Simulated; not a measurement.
Consider the redistribution: `C[SiH](N)O[SiH3]` + `C[SeH]` → `C[SiH](N)[SeH]` + `CO[SiH3]`.

Calculated with an electronic-structure code (gas phase, PBE0-D4/def2-TZVP geometries, no zero-point term in ΔE). CCSD(T)/CBS adds triple-zeta CCSD(T) − MP2 to the extrapolated MP2 energy (def2 sets, frozen cores). For Se outer-core shells are correlated without core-valence functions, which leaves a few kJ/mol of doubt a bond. Scalar relativity is left out up to krypton. One conformer a species, not always the lowest.

```
           species  MP2/CBS(def2) energy (Eh)
`C[SiH](N)O[SiH3]`                 -751.55477
          `C[SeH]`                -2441.11570
  `C[SiH](N)[SeH]`                -2786.75465
        `CO[SiH3]`                 -405.87372
```

(1) Work out ΔE.

Largest T1 diagnostic among the species: 0.011.

Results:

(1) ΔE = (-2786.75465) + (-405.87372) − (-751.55477) − (-2441.11570) = 0.04210 Eh = +110.5 kJ/mol. CCSD(T)/CBS gives +108.8 kJ/mol.

From PBE to PBE0 (25 % exact exchange), in def2-TZVPP and without D4, ΔE moves by +4.2 kJ/mol.

Wall times of runs on species here: PBE0-D4/def2-TZVP vibrational analysis (2 runs), 43 to 80 s each. They ran on 2 threads (processor not recorded). Development build of the program.
